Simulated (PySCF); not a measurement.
Compound: C8H12.
Z-matrix (Å and degrees, GFN2-xTB geometry), rows numbered from 1:
```
C 
C   1  1.3289
C   2  1.4447  1  123.97
C   3  1.3321  2  123.55  1   178.72
C   4  1.4915  3  125.12  2   179.67
C   5  1.5391  4  111.50  3  -119.82
C   6  1.4949  5  111.10  4    67.41
C   7  1.3193  6  124.29  5   120.29
H   1  1.0777  2  121.55  3    -0.19
H   1  1.0763  2  122.05  3   180.00
H   2  1.0828  1  120.03  3  -179.98
H   3  1.0827  2  116.41  1    -1.15
H   4  1.0837  3  119.54  2     0.29
H   5  1.0918  4  110.31  3     1.94
H   5  1.0946  4  109.02  3   120.65
H   6  1.0915  5  109.50  4  -171.07
H   6  1.0941  5  108.67  4   -52.99
H   7  1.0826  6  115.12  5   -58.56
H   8  1.0784  7  121.67  6     0.96
H   8  1.0767  7  122.23  6  -179.44
```

Theory: TDDFT PBE0/def2-SVPD, vertical, gas phase, core orbitals frozen in the response in PySCF.

Frontier orbitals with the atoms that hold most of them (Löwdin shares over 4%, at most four atoms; ? is withheld):

```tsv
orbital	ε (eV)	atoms
HOMO-3	-9.42	C6 13%, C3 12%, C4 11%, C2 11%
HOMO-2	-9.10	C2 23%, C3 18%, C1 14%, C4 7%
HOMO-1	-7.49	?
HOMO	-6.54	?
LUMO	-0.70	C1 25%, C4 23%, C2 16%, C3 14%
LUMO+1	0.33	C8 32%, C7 30%, H19 6%, C6 6%
LUMO+2	1.07	C8 11%, C6 11%, C7 7%, C4 7%
```

**Question.** Which atoms hold the HOMO, and with what shares?

**Answer.** C1 (bonded to C and 2 H) 24%; C4 (bonded to 2 C and H) 22%; C3 (bonded to 2 C and H) 18%; C2 (bonded to 2 C and H) 16%.

**Question.** Which atoms hold the HOMO-1, and with what shares?

**Answer.** C8 (bonded to C and 2 H) 38%; C7 (bonded to 2 C and H) 35%; C6 (bonded to 2 C and 2 H) 7%.

**Question.** How does S1 compare with the orbital gap of 5.84 eV?

**Answer.** S1 is at 5.61 eV (f = 0.726), 0.23 eV below the gap, made of HOMO→LUMO (88%). 

Next come S2 at 5.99 eV (f 0.0019), HOMO→LUMO+1 (64%), HOMO-1→LUMO (35%); S3 at 6.06 eV (f 0.148), HOMO-1→LUMO (56%), HOMO→LUMO+1 (32%), HOMO→LUMO (9%); S4 at 6.52 eV (f 0.0008), HOMO→LUMO+3 (58%), HOMO→LUMO+2 (37%); S5 at 6.64 eV (f 0.0044), HOMO→LUMO+4 (45%), HOMO→LUMO+3 (27%), HOMO→LUMO+2 (22%).

Löwdin shares depend on the basis, the more so with diffuse functions.

One conformer stands for the species.

Timing: the TDDFT PBE0/def2-SVPD run behind this (20 atoms in its input) took 45 s of wall time on one thread of Intel Xeon Platinum 8488C, with a peak memory of 1 GiB. The host was shared with other jobs, which can slow a run.
